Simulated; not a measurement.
Two structures of CH6GaNO, closed shell, reached by relaxing down either side of one saddle point (PBE0-D4/def2-TZVP). Energies are electronic, without zero-point energy. Program: an electronic-structure code. Basis: def2-TZVPP and def2-QZVPP. Cores are frozen in the correlated methods. Filled d shells of the heavier atoms are correlated. The def2 sets are not built for correlating such inner shells, so the correlated values are less sure here. Extrapolation: Hartree–Fock as exp(−7.88 √X), correlation as X^−2.97. First:

```
10
angstrom
Ga -0.8557 -0.2804 0.2773
O 0.6998 0.2466 -0.4211
C 1.8377 0.5089 0.3523
N -2.1306 -0.5342 -0.9727
H -1.9678 -0.3915 -1.9543
H -1.0170 -0.4769 1.8095
H 1.6790 0.3552 1.4294
H 2.6633 -0.1433 0.0434
H 2.1603 1.5472 0.2105
H -3.0689 -0.8317 -0.7743
```

Second:

```tsv
atom	x (Å)	y (Å)	z (Å)
Ga1	-1.4447	-0.4224	0.7226
O2	0.5037	-0.5911	-0.0914
C3	1.5164	0.3968	0.0347
N4	-1.8246	-0.1893	-0.9535
H5	-0.0367	-0.4512	-0.9230
H6	-1.2841	-0.5748	2.2434
H7	1.9156	0.3407	1.0472
H8	2.3227	0.1968	-0.6744
H9	1.1172	1.3996	-0.1436
H10	-2.7854	-0.1053	-1.2620
```

Q: Which bonds change from the first to the second?

A: CH₆GaNO ([CH3][O][GaH][NH2]) → GaNH₂ ([NH][GaH]) + CH₄O ([CH3][OH]) (still joined by a long Ga–O bond); bonds formed: O2–H5; bonds broken: N4–H5; bonds weakened to dative contacts: Ga1–O2.

Q: Give the saddle point's structure and its height above each. (Judge from chemistry; the value comes from the calculation.)

A: Computed: 2.267 eV above the first and 0.125 eV above the second (CCSD(T) at an estimated basis limit (MP2 extrapolated from triple and quadruple zeta, plus CCSD(T) − MP2 in triple zeta)).
Ga1  (-1.366, -0.449, 0.787)
O2  (0.470, -0.578, -0.082)
C3  (1.495, 0.390, 0.015)
N4  (-1.706, -0.163, -0.901)
H5  (-0.268, -0.380, -0.891)
H6  (-1.352, -0.619, 2.311)
H7  (1.940, 0.349, 1.012)
H8  (2.275, 0.177, -0.721)
H9  (1.110, 1.400, -0.162)
H10  (-2.599, -0.126, -1.368)
(Å)

The T1 diagnostic stays at or below 0.018.

Labels in which every atom is bracketed show which atoms are joined, not bond orders.

For scale, one of the runs: CCSD(T)/def2-TZVPP, 225 basis functions (an equivalent command: `dft run in.yaml --threads 4`). Hardware: 4 CPU threads, shared host. Wall time 70 s; peak host memory 3.8 GiB.
